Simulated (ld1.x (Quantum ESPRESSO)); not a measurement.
## Pseudopotential generation for Pu (Z = 94): ultrasoft, PW91, scalar-relativistic.

ld1.x (Quantum ESPRESSO) 7.5 was run on this input:

```
&input
   title='Pu', zed=94., rel=1, dft='PW91', iswitch=3,
   config='[Rn] 5f6 6d0 7s2 7p0',
   nld=4, rlderiv=5.15, eminld=-2.0, emaxld=5.0, deld=0.02
 /
 &inputp
   pseudotype=3, tm=.true., lloc=-1, rcloc=2.25,
   nlcc=.true., rcore=1.05,
   which_augfun='PSQ', rmatch_augfun_nc=.true.,
   file_pseudopw='Pu.UPF', file_wfcaegen='ae.wfc', file_wfcncgen='nc.wfc', file_beta='beta', file_chi='chi', file_wfcusgen='us.wfc'
 /
8
7S  1  0   2.00   0.00  2.65  3.55  0.0
7S  1  0   0.00   3.40  2.65  3.55  0.0
7P  2  1   0.00   0.00  4.20  4.75  0.0
7P  2  1   0.00   1.25  4.20  4.75  0.0
6D  3  2   0.00   0.00  2.20  2.40  0.0
6D  3  2   0.00   1.10  2.20  2.40  0.0
5F  4  3   6.00   0.00  1.70  2.05  0.0
5F  4  3   0.00   1.30  1.70  2.05  0.0
 &test
   configts(1)='5f6 6d0 7s2 7p0'
 /
```

Command:

```bash
ld1.x < Pu.in > Pu.out
```

Output (shortened: banner, matrices, multipoles, cross overlaps and the repeated all-electron block are left out):

```
[... start of the log left out ...]
      Wfc-us  7P rcutus= 4.743  Estimated cut-off energy=     6.60 Ry
      Wfc-us  6D rcutus= 2.415  Estimated cut-off energy=    18.95 Ry
      Wfc-us  6D rcutus= 2.415  Estimated cut-off energy=    21.81 Ry
      Wfc-us  5F rcutus= 2.027  Estimated cut-off energy=    38.75 Ry
      Wfc-us  5F rcutus= 2.027  Estimated cut-off energy=    64.49 Ry

     Q pseudized with Bessel functions
     Expected ecutrho=     209.9050 due to l1=  3   l2=  3

       Warning: n=1, l=0 expected 0 nodes, found 1
       Setting wfc to zero for this iteration
       (This warning will only be printed once per wavefunction)

       Zero norm: self consistency problem; state:  3 (l=  0, j=0.0)

     ------------------- End of pseudopotential generation -------------------

     Computing logarithmic derivative in   5.14474

       Warning: n=4, l=3 expected 0 nodes, found 1
       Setting wfc to zero for this iteration
       (This warning will only be printed once per wavefunction)

       Zero norm: self consistency problem; state:  1 (l=  3, j=0.0)
       Zero norm: self consistency problem; state:  3 (l=  0, j=0.0)
       Zero norm: self consistency problem; state:  1 (l=  3, j=0.0)
       Zero norm: self consistency problem; state:  3 (l=  0, j=0.0)
       Zero norm: self consistency problem; state:  1 (l=  3, j=0.0)
       Zero norm: self consistency problem; state:  3 (l=  0, j=0.0)

 %%%%%%%%%%%%%%%%%%%%%%%%%%%%%%%%%%%%%%%%%%%%%%%%%%%%%%%%%%%%%%%%%%%%%%%%%%%%%%
     Error in routine run_pseudo (1):
     Errors in PS-KS equation
 %%%%%%%%%%%%%%%%%%%%%%%%%%%%%%%%%%%%%%%%%%%%%%%%%%%%%%%%%%%%%%%%%%%%%%%%%%%%%%

     stopping ...
```

The run stopped because the pseudo-atom solver did not find the valence states with the expected number of nodes, which is the usual sign of a ghost state.

The run took about 0.72 s on one core of a shared server CPU.
